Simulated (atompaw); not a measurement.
# Building the PAW (atompaw) potential for P (Z = 15) (PBEsol, scalar-relativistic).

atompaw 4.2.0.5 input, output lines left out:

```
P 15
GGA-PBESOL scalarrelativistic loggrid 1500 logderivrange -3 5 201
3 3 0 0 0 0
3 1 3
0 0 0
c
c
v
c
v
2
1.80 1.60 1.55 1.75
y
3.4
n
y
1.7
n
y
0.3
y
0.8
n
custom rrkj gramschmidtortho gaussian
bessel
1.80
1.80
1.80
1.70
1.80
1.35
```

All-electron outer shells of the reference configuration (PBEsol, scalar-relativistic, ld1.x):

| shell | level (eV) | outermost node (bohr) | outermost maximum (bohr) |
| --- | --- | --- | --- |
| 2s | -173.57 | 0.14 | 0.42 |
| 2p | -124.33 | – | 0.36 |
| 3s | -13.92 | 0.66 | 1.58 |
| 3p | -5.48 | 0.64 | 1.83 |

Does the generator finish with these settings?

No. atompaw 4.2.0.5 stopped with "atompaw: The overlap operator has at least one negative eigenvalue!": the overlap operator built from these waves and projectors is not positive definite.

The atompaw run behind this lasted 2.7 s of wall time on one thread (processor not recorded).
